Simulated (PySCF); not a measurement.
These are PBE0-D4/def2-TZVP // PBE0-D4/def2-SVP in PySCF 2.14.0 values and carry that method's errors. Isolated molecules, 0 K electronic values unless said otherwise. One relaxed conformer stands for a flexible species; it need not be the lowest. Delta-SCF ions had no search for a lower state. 

Reference species (SMILES): `COC(OC)(OC)OC` (neutral, multiplicity 1).

- vertical ionisation energy (Delta-SCF) = 9.82 eV
- HOMO–LUMO gap = 9.42 eV

Changed species: `COC([SiH3])([SiH3])OC` (C–O–C–Si torsion -170°, Si–C–O–C torsion -51°) (2 of 4 OCH3 replaced by SiH3; the reference has 0 of 4 OCH3 replaced by SiH3).

### Question
What does the change do to the vertical ionisation energy (Delta-SCF) and HOMO–LUMO gap?

### Answer
the vertical ionisation energy (Delta-SCF) falls by 0.76 eV, to 9.06 eV; the HOMO–LUMO gap drops by 1.73 eV, to 7.69 eV.
